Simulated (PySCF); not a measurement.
**Dipole moment and polarisability of `C=CP(C)(=S)C=C`**

Species: C₅H₉PS.
Cartesian coordinates in Å at the GFN2-xTB level; atoms count from 1:
```xyz
16
C5H9PS angstrom
C      2.5782   -0.3830    0.0145
C      1.4278   -0.1172    0.6073
P     -0.0376    0.3174   -0.3852
C     -0.6101    1.8881    0.3894
S      0.2317    0.3938   -2.2999
C     -1.2674   -0.8952    0.1968
C     -1.8768   -1.6900   -0.6647
H      2.6556   -0.3325   -1.0622
H      3.4687   -0.6512    0.5594
H      1.2960   -0.1565    1.6811
H     -1.5321    2.1924   -0.1053
H      0.1506    2.6495    0.2190
H     -0.7832    1.7665    1.4568
H     -1.4502   -0.9322    1.2630
H     -2.6045   -2.4273   -0.3670
H     -1.6542   -1.6136   -1.7192
```

Level: PBE0/def2-SVPD (PySCF), static field, nuclei fixed, core orbitals frozen in the response. The polarisability tensor in these axes (au):

```
x   113.85   4.93   0.18
y     4.93  96.87   3.44
z     0.18   3.44 107.25
```

Q: Diagonalise the tensor; give its mean and Δα, where Δα² is half the sum of the squared differences of the eigenvalues.

A: Principal values 94.69, 107.96 and 115.33 au; mean 105.99 au = 15.71 Å³ = 17.48 × 10⁻⁴⁰ C²·m²/J; Δα = 18.12 au (17 % of the mean).

Q: What is the dipole moment, and where does it point?

A: (-0.52, -0.43, 4.25) D, 4.30 D in size, pointing from the negative to the positive side. Measured along this direction, the outermost atoms are S5 at the negative end and H10 and H14 at the positive end.

Q: What molar refraction does this α imply?

A: Lorentz–Lorenz: R = (4π/3)N_A α = 2.5225 cm³/(mol·Å³) × 15.71 Å³ = 39.6 cm³/mol, in the limit of long wavelengths.

Q: In a dilute gas of rigid molecules at 298 K, how does the orientational term μ²/3kT compare with the electronic polarisability?

A: In Gaussian units μ²/3kT = 149.73 Å³ against 15.71 Å³, a ratio of 9.53; the Debye molar polarisation (4π/3)N_A(α + μ²/3kT) is 417.3 cm³/mol, leaving out the vibrational part.

Q: What would n − 1 = 2πNα be for an ideal gas of these molecules at 350 K and 1 atm, electronic part alone?

A: N = p/kT = 2.0968 × 10¹⁹ cm⁻³, so n − 1 = 2π × N × 15.71 × 10⁻²⁴ cm³ = 2069 × 10⁻⁶ at long wavelengths, for an ideal gas.

One conformer (not necessarily the lowest) at the GFN2-xTB geometry, without solvent, vibrations or thermal averaging.

The TDDFT PBE0/def2-SVPD run behind this (16 atoms in its input) needed 33 s of wall time on one thread (processor not recorded).
